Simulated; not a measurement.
Ta XII, configuration [Kr] 4d10 4f11 5s2 5p3 (not the ground configuration). Method: scalar-relativistic Kohn-Sham, LDA (Slater exchange, Perdew-Wang correlation), spin-polarised, spherical densities, finite nucleus; open shells are filled with parallel spins first (spin-orbit coupling, left out, can overturn this in heavy ions); Fermi nuclear charge, rms radius 5.3507 fm; computed with a radial shooting solver on a logarithmic mesh with Libxc functionals.

Unscreened Slater integrals over Kohn-Sham orbitals (hartree). They are taken over the spin-up orbitals.

| integral | value |
|---|---|
| F0(5p,5p) | 0.82653 |
| F2(5p,5p) | 0.45143 |
| F0(5p,4f) | 0.99908 |
| F2(5p,4f) | 0.33685 |
| G2(5p,4f) | 0.13288 |
| G4(5p,4f) | 0.11377 |
| F0(5p,5s) | 0.86307 |
| G1(5p,5s) | 0.58755 |
| F0(5p,4d) | 1.0156 |
| F2(5p,4d) | 0.31706 |
| G1(5p,4d) | 0.090422 |
| G3(5p,4d) | 0.090374 |
| F0(4f,4f) | 1.6183 |
| F2(4f,4f) | 0.80369 |
| F4(4f,4f) | 0.51163 |
| F6(4f,4f) | 0.37024 |
| F0(4f,5s) | 1.0768 |
| G3(4f,5s) | 0.15798 |
| F0(4f,4d) | 1.6758 |
| F2(4f,4d) | 0.82682 |
| F4(4f,4d) | 0.53355 |
| G1(4f,4d) | 0.95455 |
| G3(4f,4d) | 0.61361 |
| G5(4f,4d) | 0.43784 |
| F0(5s,5s) | 0.90737 |
| F0(5s,4d) | 1.0971 |
| G2(5s,4d) | 0.12212 |
| F0(4d,4d) | 1.7544 |
| F2(4d,4d) | 0.89288 |
| F4(4d,4d) | 0.59922 |

Derived for the open shells (J is the average intra-shell exchange parameter used in DFT+U). 4f: F4/F2 = 0.637, F6/F2 = 0.461, J = (286 F2 + 195 F4 + 250 F6)/6435 = 0.06561 hartree. 5p: J = F2/5 = 0.09029 hartree.

Time and hardware: the run behind this took 0.23 s on one thread (processor not recorded).
